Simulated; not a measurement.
Reactions of C2H9AlOSi (`C[CH2][AlH][O][SiH3]`).

Calculated with an electronic-structure code (gas phase, PBE0-D4/def2-TZVP geometries, no zero-point term in ΔE). CBS: MP2 limit from def2 TZ/QZ plus the TZ coupled-cluster correction, frozen cores. This one scheme is used for every species. DFT in def2-TZVPP. Elements past krypton have def2 core potentials. For Br, Ge, I outer-core shells are correlated without core-valence functions, which leaves a few kJ/mol of doubt a bond. Scalar relativity is left out up to krypton. One conformer a species, not always the lowest.

```csv
reaction,CCSD/CBS(def2) (kcal/mol),B2PLYP (kcal/mol),PBE-D4 (kcal/mol),CCSD(T)/CBS(def2) (kcal/mol)
`C[CH2][AlH][O][SiH3]` + `C[SiH2][GeH3]` → `C[SiH2][AlH][O][SiH3]` + `C[CH2][GeH3]`,5.8,6.4,5.7,5.7
`C[CH2][AlH][O][SiH3]` + `[GeH][Br]` → `C[CH2][AlH][Br]` + `[SiH3][O][GeH]`,8.2,8.8,8.7,7.7
`C[CH2][AlH][O][SiH3]` + `NB(N)O` → `NB(N)O[SiH3]` + `C[CH2][AlH][OH]`,3.8,3.6,3.0,3.5
`C[CH2][AlH][O][SiH3]` + `[OH][Al]([OH])[O][SiH3]` → `[SiH3][O][AlH][O][SiH3]` + `C[CH2][Al]([OH])[OH]`,-2.1,-2.5,-2.6,-2.2
`C[CH2][AlH][O][SiH3]` + `[F][Ge][SH]` → `C[CH2][AlH][SH]` + `[F][Ge][O][SiH3]`,6.6,7.1,6.7,6.3
`C[CH2][AlH][O][SiH3]` + `FCF` → `[F][AlH][O][SiH3]` + `CCCF`,-56.2,-55.0,-50.0,-55.7
`C[CH2][AlH][O][SiH3]` + `BrCI` → `[SiH3][O][AlH][Br]` + `CCCI`,-53.3,-51.5,-48.4,-52.7
`C[CH2][AlH][O][SiH3]` + CH₃SH → `CCSC` + `[AlH2][O][SiH3]`,7.3,7.3,7.5,7.1
`C[CH2][AlH][O][SiH3]` + `[CH3][Al]([OH])[CH2]F` → `F[CH2][AlH][O][SiH3]` + `C[CH2][Al]([CH3])[OH]`,1.0,1.0,1.2,1.0
`C[CH2][AlH][O][SiH3]` + `OB1N[SiH2]1` → `[SiH3]OB1N[SiH2]1` + `C[CH2][AlH][OH]`,3.3,3.3,3.1,3.0
```

Largest T1 diagnostic: 0.015, for `[F][Ge][SH]`.

Wall times of runs on species here (3 to 14 atoms): PBE-D4/def2-TZVPP single point (30 runs), 0.4 to 7 s each; PBE0-D4/def2-TZVP vibrational analysis (24 runs), 7 s to 6.4 min each. They ran on 2 to 4 threads of various AMD EPYC, Arm Neoverse and Intel Xeon processors (where recorded). Some hosts were shared, and the program was a development build.
